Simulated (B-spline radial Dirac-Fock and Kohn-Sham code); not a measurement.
These are calculated numbers from a radial atomic solver; the model is Dirac-Fock energy differences between relaxed states, corrected for Breit and QED terms. Free atoms and ions in their tabulated ground configurations, energies from the vacuum level.

**Question.** Order these levels by binding energy, lowest first.
A. Tc⁷⁺ 1s
B. Rb⁴⁺ 1s
C. Np⁺ 2s
D. Po⁺ 2s
E. Mc 2p3/2
F. Ac⁺ 2p1/2

**Answer.** B (15263.3 eV), D (16951.2 eV), F (19097.4 eV), A (21170.4 eV), C (22445.4 eV), E (28962.9 eV).

**Question.** Order these levels by binding energy, lowest first.
A. Lr 5f5/2
B. Tb²⁺ 5p1/2
C. Br⁺ 4s
D. Lu 5p1/2
E. Xe⁺ 5s
F. Hf⁺ 4f5/2

**Answer.** A (19.71 eV), F (33.09 eV), E (35.48 eV), C (36.64 eV), D (41.00 eV), B (46.48 eV).

**Question.** Order these levels by binding energy, lowest first.
A. Sn³⁺ 5s
B. Sg²⁺ 6p3/2
C. S²⁺ 3p
D. Ba⁺ 5p1/2
E. As³⁺ 4s
F. La⁺ 5p1/2

**Answer.** D (30.23 eV), F (32.65 eV), C (33.30 eV), A (39.25 eV), E (47.84 eV), B (59.65 eV).
